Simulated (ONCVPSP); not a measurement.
hafnium: ONCV pseudisation with PBEsol, scalar-relativistic reference atom.

ONCVPSP 4.0.1 was run on this input:

```
# ATOM AND REFERENCE CONFIGURATION
# atsym  z   nc   nv     iexc    psfile
  Hf 72.00   10    4  -116133      upf
#
#   n    l    f
    1    0    2.00
    2    0    2.00
    2    1    6.00
    3    0    2.00
    3    1    6.00
    3    2   10.00
    4    0    2.00
    4    1    6.00
    4    2   10.00
    4    3   14.00
    5    0    2.00
    5    1    6.00
    5    2    2.00
    6    0    2.00
#
# PSEUDOPOTENTIAL AND OPTIMIZATION
# lmax
    2
#
#   l,   rc,      ep,       ncon, nbas, qcut
    0    1.90    0.00    4    7    7.10
    1    1.55    0.00    4    8    8.10
    2    3.15    0.00    4    9    4.90
#
# LOCAL POTENTIAL
# lloc, lpopt,  rc(5),   dvloc0
    4    5    1.25    0.00
#
# VANDERBILT-KLEINMAN-BYLANDER PROJECTORs
# l, nproj, debl
    0    2    0.30
    1    2    3.80
    2    3    0.80
#
# MODEL CORE CHARGE
# icmod, fcfact, rcfact
    3    5.00    1.10
#
# LOG DERIVATIVE ANALYSIS
# epsh1, epsh2, depsh
   -4.00    5.00    0.02
#
# OUTPUT GRID
# rlmax, drl
    6.00    0.01
#
# TEST CONFIGURATIONS
# ncnf
    4
# nvcnf
#   n    l    f
    4
    5    0    2.00
    5    1    6.00
    5    2    2.00
    6    0    1.00
#
    4
    5    0    2.00
    5    1    6.00
    5    2    2.00
    6    0    0.00
#
    4
    5    0    2.00
    5    1    6.00
    5    2    1.00
    6    0    0.00
#
    4
    5    0    2.00
    5    1    6.00
    5    2    3.00
    6    0    0.00
#
```

Command:

```bash
oncvpsp.x < Hf.dat > Hf.out
```

The program printed (shortened: citation, most of the input echo, consistency checks and plot data are left out):

```
ONCVPSP  (Optimized Norm-Conservinng Vanderbilt PSeudopotential)
scalar-relativistic version 4.0.1

#   n    l    f        energy (Ha)
    1    0    2.00    -2.3983972E+03
    2    0    2.00    -4.1018111E+02
    2    1    6.00    -3.6018756E+02
    3    0    2.00    -9.3452265E+01
    3    1    6.00    -7.8519957E+01
    3    2   10.00    -6.0845255E+01
    4    0    2.00    -1.8815769E+01
    4    1    6.00    -1.3916936E+01
    4    2   10.00    -7.5891446E+00
    4    3   14.00    -6.1959107E-01
    5    0    2.00    -2.4637216E+00
    5    1    6.00    -1.3078983E+00
    5    2    2.00    -9.9752009E-02
    6    0    2.00    -1.8856159E-01

Reference configufation results
  iterations    33
  all-electron total energy (Ha)   -1.50736617D+04

Begin loop to  construct optimized pseudo wave functions
and semi-local pseudopoentials for all angular momenta

Calculating optimized projector #   1

 for l=   0

    Fraction of norm inside rc  0.961871
    Optimizing pswf for qcut=   7.09 a_B^-1,  ecut=  25.14 Ha
    Residual kinetic energy error=  4.52D-07 Ha

    Energy error per electron        Cutoff
         Ha          eV             Ha
         0.01000     0.27211       12.03
         0.00100     0.02721       16.19
         0.00010     0.00272       19.42
         0.00001     0.00027       21.97

Calculating optimized projector #   2

 for l=   0

    Fraction of norm inside rc  0.068224
    Optimizing pswf for qcut=   7.09 a_B^-1,  ecut=  25.14 Ha
    Residual kinetic energy error=  8.24D-07 Ha

    Energy error per electron        Cutoff
         Ha          eV             Ha
         0.01000     0.27211        8.94
         0.00100     0.02721       15.14
         0.00010     0.00272       19.10
         0.00001     0.00027       22.19

   Wellstate for l =  1  n =  7
     eigenvalue =   2.4921
     asymptotic potential =   2.9921
     half-point radius =  3.0839

Calculating optimized projector #   1

 for l=   1

    Fraction of norm inside rc  0.712435
    Optimizing pswf for qcut=   8.10 a_B^-1,  ecut=  32.78 Ha
    Residual kinetic energy error=  1.11D-05 Ha

    Energy error per electron        Cutoff
         Ha          eV             Ha
         0.01000     0.27211       17.80
         0.00100     0.02721       24.33
         0.00010     0.00272       28.72
         0.00001     0.00027       34.86

Calculating optimized projector #   2

 for l=   1

    Fraction of norm inside rc  0.076856
    Optimizing pswf for qcut=   8.10 a_B^-1,  ecut=  32.78 Ha
    Residual kinetic energy error=  3.38D-05 Ha

    Energy error per electron        Cutoff
         Ha          eV             Ha
         0.01000     0.27211       17.85
         0.00100     0.02721       25.52
         0.00010     0.00272       30.48
         0.00001     0.00027       45.65

   Wellstate for l =  2  n =  7
     eigenvalue =   0.7002
     asymptotic potential =   1.2002
     half-point radius =  7.2564

   Wellstate for l =  2  n =  8
     eigenvalue =   1.5002
     asymptotic potential =   2.0002
     half-point radius =  6.5716

Calculating optimized projector #   1

 for l=   2

    Fraction of norm inside rc  0.761293
    Optimizing pswf for qcut=   4.90 a_B^-1,  ecut=  12.01 Ha
    Residual kinetic energy error=  5.45D-07 Ha

    Energy error per electron        Cutoff
         Ha          eV             Ha
         0.01000     0.27211        6.34
         0.00100     0.02721        8.18
         0.00010     0.00272        9.55
         0.00001     0.00027       10.84

Calculating optimized projector #   2

 for l=   2

    Fraction of norm inside rc  0.171252
    Optimizing pswf for qcut=   4.90 a_B^-1,  ecut=  12.01 Ha
    Residual kinetic energy error=  3.21D-06 Ha

    Energy error per electron        Cutoff
         Ha          eV             Ha
         0.01000     0.27211        6.52
         0.00100     0.02721        8.54
         0.00010     0.00272       10.21
         0.00001     0.00027       11.56

Calculating optimized projector #   3

 for l=   2

    Fraction of norm inside rc  0.208822
    Optimizing pswf for qcut=   4.90 a_B^-1,  ecut=  12.01 Ha
    Residual kinetic energy error=  2.12D-05 Ha

    Energy error per electron        Cutoff
         Ha          eV             Ha
         0.01000     0.27211        7.54
         0.00100     0.02721        9.52
         0.00010     0.00272       11.10
         0.00001     0.00027       12.57

Construct Vanderbilt / Kleinmman-Bylander projectors

B matrix Hermiticity error, ll=   0
   1   2    2.5652E-04

  Orthonormal projector coefficients  1.1088E+01  1.6941E+00

B matrix Hermiticity error, ll=   1
   1   2   -5.4611E-04

  Orthonormal projector coefficients  1.0234E+01  1.4480E+00

B matrix Hermiticity error, ll=   2
   1   2   -4.1198E-05
   1   3    7.1825E-05
   2   3    3.5380E-05

  Orthonormal projector coefficients  3.8127E+00 -5.3494E-01 -3.2645E-01

Model core correction analysis
  based on d2Exc/dn_idn_j

d2excae - all-electron derivatives

   -2.676219D-02   -2.345132D-02   -8.438637D-03   -1.568960D-03
   -2.345130D-02   -2.393889D-02   -1.222926D-02   -2.889751D-03
   -8.438623D-03   -1.222917D-02   -1.787569D-02   -1.601022D-02
   -1.568901D-03   -2.889508D-03   -1.600630D-02   -2.516038D-02

d2excps - pseudofunction derivatives with no core correction

   -4.918408D-02   -3.457080D-02   -9.434335D-03   -3.260823D-03
   -3.457177D-02   -3.283509D-02   -1.388376D-02   -3.598992D-03
   -9.434396D-03   -1.388361D-02   -2.017966D-02   -1.662310D-02
   -3.261723D-03   -3.598766D-03   -1.661921D-02   -2.551106D-02

rms 2nd derivative error    7.286825E-03

rmatch, rhocmatch    1.0271    7.5286

Teter function model core charge with specified parameters

d2excps - pseudofunction derivatives with core correction

   -3.329426D-02   -2.826885D-02   -8.792727D-03   -2.024291D-03
   -2.826872D-02   -2.938169D-02   -1.357371D-02   -3.134850D-03
   -8.792658D-03   -1.357358D-02   -2.020796D-02   -1.657072D-02
   -2.024249D-03   -3.134579D-03   -1.656683D-02   -2.541404D-02

rms 2nd derivative error    2.842105E-03

Pseudoatom total energy  -49.374689

Diagnostic tests using Vanderbilt-Kleinman-Bylander pseudopotentials
  1 or more projectors used as specified by nproj input data

   l    rcore       rmatch      e in        delta e   norm test  slope test

   0   1.9020028   1.9597517  -2.4637216   0.0000019   1.0001859   1.0001745
   0   1.9020028   1.9597517  -0.1885616   0.0000023   1.0000317   1.0000260

   1   1.5519575   1.5990782  -1.3078983  -0.0000092   1.0001257   1.0001455
   1   1.5519575   1.5990782   2.4921017   0.0000675   1.0004742   1.0004742

   2   3.1625654   3.2585877  -0.0997520  -0.0000003   1.0000437   1.0000455
   2   3.1625654   3.2585877   0.7002480   0.0000046   1.0001055   1.0001055
   2   3.1625654   3.2585877   1.5002480   0.0000055   1.0001380   1.0001380

 Testing for bound ghosts
   n   l    E NL Schr. Eq   E Basis Diag.   E Cutoff

   1   0       -2.463720       -2.463719     52.73
   2   0       -0.188559       -0.153518     52.73

   2   1       -1.307907       -1.307735    125.68

   3   2       -0.099752       -0.099424     55.43

 Testing for highly-localized positive-energy ghosts
       l    <radius>/rc     E Basis Diag.   E Cutoff

       0        0.498029        4.481554     52.73  WARNING - GHOST(+)

Test configuration 0

   n   l     f        eae           eps        diff
   1   0  2.0000-2398.39720691
   2   0  2.0000 -410.18110614
   2   1  6.0000 -360.18756294
   3   0  2.0000  -93.45226497
   3   1  6.0000  -78.51995669
   3   2 10.0000  -60.84525458
   4   0  2.0000  -18.81576898
   4   1  6.0000  -13.91693594
   4   2 10.0000   -7.58914458
   4   3 14.0000   -0.61959107
   5   0  2.0000   -2.46372161   -2.46371969    1.92D-06
   5   1  6.0000   -1.30789827   -1.30790743   -9.17D-06
   5   2  2.0000   -0.09975201   -0.09975228   -2.76D-07
   6   0  2.0000   -0.18856159   -0.18855925    2.34D-06

    Total energies and differences
      AE_ref= -1.50736617D+04  AE_tst= -1.50736617D+04  dif=  0.00D+00
      PS_ref= -4.93746894D+01  PS_tst= -4.93746894D+01  dif= -2.91D-13
      PSP excitation error=  2.91D-13

Test configuration 1

   n   l     f        eae           eps        diff
   1   0  2.0000-2398.65458999
   2   0  2.0000 -410.43690536
   2   1  6.0000 -360.44342818
   3   0  2.0000  -93.70801255
   3   1  6.0000  -78.77570859
   3   2 10.0000  -61.10092835
   4   0  2.0000  -19.07156123
   4   1  6.0000  -14.17270691
   4   2 10.0000   -7.84482118
   4   3 14.0000   -0.87514208
   5   0  2.0000   -2.71923942   -2.72182393   -2.58D-03
   5   1  6.0000   -1.56379413   -1.56525998   -1.47D-03
   5   2  2.0000   -0.33990324   -0.34026595   -3.63D-04
   6   0  1.0000   -0.40451831   -0.40440802    1.10D-04

    Total energies and differences
      AE_ref= -1.50736617D+04  AE_tst= -1.50733674D+04  dif=  2.94D-01
      PS_ref= -4.93746894D+01  PS_tst= -4.90803149D+01  dif=  2.94D-01
      PSP excitation error= -4.99D-05

Test configuration 2

   n   l     f        eae           eps        diff
   1   0  2.0000-2398.95594045
   2   0  2.0000 -410.73604171
   2   1  6.0000 -360.74267245
   3   0  2.0000  -94.00663328
   3   1  6.0000  -79.07433985
   3   2 10.0000  -61.39951363
   4   0  2.0000  -19.37032876
   4   1  6.0000  -14.47149218
   4   2 10.0000   -8.14353910
   4   3 14.0000   -1.17359152
   5   0  2.0000   -3.01755894   -3.02442213   -6.86D-03
   5   1  6.0000   -1.86120774   -1.86517226   -3.96D-03
   5   2  2.0000   -0.61348959   -0.61417779   -6.88D-04

    Total energies and differences
      AE_ref= -1.50736617D+04  AE_tst= -1.50728469D+04  dif=  8.15D-01
      PS_ref= -4.93746894D+01  PS_tst= -4.85599363D+01  dif=  8.15D-01
      PSP excitation error=  6.17D-05

Test configuration 3

psatom: WARNING lschvkbb convergence error n,l,iter=   3   2   4
ea(ii),et,emin,emax -1.088942E-01 -1.197836E-01 -1.197836E-01 -1.197836E-01
run_config: WARNING for fully non-local PS atom, stg. 1
 WARNING no output for configuration 4

Test configuration 4

   n   l     f        eae           eps        diff
   1   0  2.0000-2398.58233243
   2   0  2.0000 -410.36135506
   2   1  6.0000 -360.36797438
   3   0  2.0000  -93.63359696
   3   1  6.0000  -78.70128861
   3   2 10.0000  -61.02616988
   4   0  2.0000  -18.99676786
   4   1  6.0000  -14.09769059
   4   2 10.0000   -7.76936438
   4   3 14.0000   -0.79954213
   5   0  2.0000   -2.64297628   -2.64772330   -4.75D-03
   5   1  6.0000   -1.49273811   -1.49473068   -1.99D-03
   5   2  3.0000   -0.29275289   -0.29356561   -8.13D-04

    Total energies and differences
      AE_ref= -1.50736617D+04  AE_tst= -1.50732940D+04  dif=  3.68D-01
      PS_ref= -4.93746894D+01  PS_tst= -4.90079888D+01  dif=  3.67D-01
      PSP excitation error=  1.03D-03
```

The run took about 8.2 s on one core of a shared server CPU.
